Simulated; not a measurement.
Values are calculated unless marked as measured or tabulated.
Species: the neptunium ion Np38+. Configuration: [Kr] 4d10 4f9.

Code: a radial shooting solver on a logarithmic mesh with Libxc functionals. Model: scalar-relativistic Kohn-Sham, LDA (Slater exchange, VWN5 correlation), spin-unpolarised, spherical densities, finite nucleus; Fermi nuclear charge, rms radius 5.7436 fm.

Energy parts (eV):
total: -760358.53
kinetic: 900171.34
electron-nucleus: -1850217.98
Hartree: 200844.83
exchange-correlation: -11156.71

Orbitals (lengths in bohr, moments of r in powers of bohr; <r^-3> diverges for s and p1/2; r(max) is where P^2 peaks):
orbital  occ.  eigenvalue (eV)      <r>  <r^-3>    r(max)
1s          2        -120347.6  0.01345       -  0.007979
2s          2        -23733.64  0.05642       -   0.04754
2p          6        -19907.38  0.05268   49730   0.04071
3s          2        -7032.621   0.1452       -    0.1345
3p          6        -5970.531   0.1494   12200    0.1373
3d         10        -5065.670   0.1358    1345    0.1122
4s          2        -2737.315   0.3067       -    0.2952
4p          6        -2376.430   0.3269    3508    0.3140
4d         10        -2025.707   0.3324   365.9    0.3135
4f          9        -1671.348   0.3146   87.13    0.2646
5s          0        -1414.274   0.5635       -    0.5655
5p          0        -1269.378   0.6024    1297    0.6072
5d          0        -1119.371   0.6325   136.6    0.6384
5f          0        -970.8264   0.6486   32.15    0.6497

The highest occupied level is 4f at -1671.3 eV. The density falls to 0.001 e/bohr^3 at r = 1.01 bohr. Summed over all electrons, <r^2> = 3.670 bohr^2, which gives a Langevin (diamagnetic) susceptibility term of -2.91 x 10^-6 cm^3/mol. The electron density at the nucleus is 7.42e+06 e/bohr^3 (large components only). For comparison, the ionisation energy in NIST's Atomic Spectra Database is 1670 eV (theoretical). In exact Kohn-Sham theory the highest level is minus the ionisation energy; the functional's error, spin-orbit coupling or QED terms that a run lacks, the filling of open shells and the uncertainty of a tabulated value can all part the two.

Beside tabulated values, note that spin-unpolarised runs miss the spin-polarisation part of the exchange energy of open shells, and scalar-relativistic runs lack spin-orbit coupling.

Timing: the run behind this took 0.11 s of wall time on one thread (processor not recorded).
